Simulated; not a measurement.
All-electron atom: Cu II in [Ar] 3d10 (the NIST ground configuration).

Method: Dirac Kohn-Sham, PBEsol, spin-unpolarised, spherical densities, point nucleus; computed with a radial shooting solver on a logarithmic mesh with Libxc functionals.

Energy parts (hartree):
total: -1653.24502
kinetic: 1681.72713
electron-nucleus: -3977.99615
Hartree: 709.07828
exchange-correlation: -66.05428

Orbitals (lengths in bohr, moments of r in powers of bohr; <r^-3> diverges for s and p1/2):
orbital  occ.  eigenvalue (hartree)   <1/r>  <r^-3>       <r^4>     <r^2>
1s1/2       2             -325.2064   29.14       -  0.00003445  0.003660
2s1/2       2             -39.29978   6.354       -    0.007425   0.06531
2p1/2       2             -34.47691   6.311       -    0.005339   0.05128
2p3/2       4             -33.72465   6.170   684.4    0.005635   0.05282
3s1/2       2              -4.51837   2.000       -      0.5695    0.5888
3p1/2       2              -3.02532   1.864       -      0.7700    0.6553
3p3/2       4              -2.93072   1.830   86.64      0.8175    0.6748
3d3/2       4              -0.50740   1.390   7.746       6.158     1.399
3d5/2       6              -0.49735   1.379   7.536       6.449     1.429
4s1/2       0              -0.43271  0.5013       -       99.64     7.716
4p1/2       0              -0.23719  0.3720       -       329.6     13.76
4p3/2       0              -0.23382  0.3672   3.129       344.3     14.08

The highest occupied level is 3d5/2 at -13.534 eV. For comparison, the ionisation energy in NIST's Atomic Spectra Database is 20.292 eV (measured). In exact Kohn-Sham theory the highest level is minus the ionisation energy, but local and semilocal functionals leave it too shallow, through self-interaction and a potential that decays too fast; potentials with the right tail come closer.

Run time: the run behind this took 0.11 s of wall time on one thread of Arm Neoverse V2. The host was shared, so the time is rough.
